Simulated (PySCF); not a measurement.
Input for PySCF:
```python
from pyscf import gto, scf, dft

mol = gto.M(
    atom='''
Cl    1.886515   -0.449020   -0.026176
Si   -0.000000   -0.000000   -0.000000
Cl   -1.332436   -1.409159   -0.011368
Cl   -0.554079    1.858179    0.037544
''',
    basis='6-31g*',
    charge=1,
    spin=0,
    verbose=4,
)

mf = dft.RKS(mol)
mf.xc = 'blyp'
mf.kernel()
```

Problem. Give the HOMO-LUMO gap at the level BLYP/6-31G* run with PySCF.

Solution. 4.84 eV

Problem. What is the computed total energy (BLYP/6-31G*)?

Solution. -1669.798975 Ha

Problem. Predict the number of basis functions from BLYP/6-31G*.

Solution. 72

Problem. What nuclear repulsion energy does BLYP/6-31G* give?

Solution. 331.4022 Eh

Problem. What Mulliken (on the basis functions themselves) charges in atom order does BLYP/6-31G* give?

Solution. Cl1 0.16, Si2 0.53, Cl3 0.16, Cl4 0.16
